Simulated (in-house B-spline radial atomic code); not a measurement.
Configurations of U IV (U3+), with energies counted from [Rn] 5f3. Level of theory: Dirac-Hartree-Fock, average of configuration, Fermi nucleus of rms radius 5.8571 fm; calculated with a radial B-spline atomic code at the basis-set limit. Energies include first-order Breit, QED and recoil terms.

Occupations are held fixed; configurations that lie above the ionisation limit could autoionise.

```csv
configuration,E - E(ref) (eV),highest orbital,its <r> (bohr)
[Rn] 5f2 6d1,2.6243,6d5/2,2.541
[Rn] 5f2 7s1,3.9286,7s1/2,3.301
[Rn] 5f2 5g1,20.957,5g7/2,6.792
[Xe] 4f14 5d10 5f4 6s2 6p5,22.701,5f7/2,1.442
[Rn] 5f2 10g1,27.513,10g7/2,34.7
[Xe] 4f14 5d10 5f3 6s2 6p5 6g1,44.848,6g7/2,10.86
[Xe] 4f14 5d10 5f3 6s2 6p5 10g1,48.744,10g7/2,34.7
[Xe] 4f14 5d9 5f3 6s2 6p6 7p1,111.24,7p3/2,4.115
```

(1) Order these further configurations by energy, lowest first.
A. [Rn] 5f2 10s1
B. [Xe] 4f14 5d10 5f3 5g1 6s2 6p5
C. [Rn] 5f2 9g1
D. [Rn] 5f2 7g1
E. [Rn] 5f2 9p1

(2) How far above the reference does [Xe] 4f14 5d9 5f3 6s2 6p6 9g1 lie?

(3) How far above the reference does [Xe] 4f14 5d9 5f3 6s2 6p6 7s1 lie?

(4) How far above the reference does [Xe] 4f14 5d9 5f3 6s2 6p6 10s1 lie?

Answers

(1) E (22.125 eV), A (23.63 eV), D (25.23 eV), C (26.998 eV), B (42.187 eV).

(2) 128.72 eV; its least bound orbital is 9g7/2 with <r> = 27.6 bohr.

(3) 105.53 eV; its least bound orbital is 7s1/2 with <r> = 3.286 bohr.

(4) 125.34 eV; its least bound orbital is 10s1/2 with <r> = 13.48 bohr.

Cost: 18 timed runs behind this took 2 to 8.5 s of wall time each (median 2.3 s), on one thread (processor not recorded).
